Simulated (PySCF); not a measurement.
A GIAO shielding run with PySCF 2.14.0 with density-fitted response routines (density fitting, non-relativistic, gas phase) on `InChI=1S/C6H14ClFSi/c1-4-5(2,9)6(3,7)8/h4H2,1-3,9H3/t5-,6+/m1/s1`:

```
$ OMP_NUM_THREADS=1 python probes_run.py task.json out

{"job": {"kind": "nmr", "xc": "PBE0", "basis": "pcSseg-1"}, "charge": 0, "multiplicity": 1}
C      2.357357    -0.179266    -0.420871
C      0.938359    -0.734766    -0.414411
C     -0.052593     0.091212     0.420547
C      0.435200     0.213128     1.868807
Si    -0.276448     1.867546    -0.303312
C     -1.412779    -0.606490     0.427485
C     -2.069365    -0.840111    -0.920219
F     -2.288073     0.134239     1.190668
Cl    -1.325624    -2.214452     1.262782
H      2.804875    -0.225280     0.567822
H      2.975772    -0.767127    -1.096116
H      2.366622     0.853834    -0.762079
H      0.964314    -1.757911    -0.028806
H      0.586853    -0.778864    -1.447628
H      0.677159    -0.766101     2.280198
H     -0.337208     0.663325     2.489218
H      1.320786     0.839448     1.928235
H      0.793063     2.715615     0.221884
H     -1.572666     2.418007     0.077686
H     -0.172176     1.790012    -1.764211
H     -1.516029    -1.575682    -1.494221
H     -3.080758    -1.208839    -0.759592
H     -2.121391     0.095505    -1.472325
```

Hardware: 1 thread of an Arm Neoverse N1, shared host. The job also computes population analyses, field gradients.

(1) How large is the calculation?

(2) How long does it take, and how much memory does it need?

Results:

(1) 90 electrons, 237 basis functions and 1273 auxiliary functions.

(2) 2.1 min of wall time, with 14 SCF cycles and 4 response iterations; peak memory 1.1 GiB. Times on a shared host scatter by some tens of per cent.
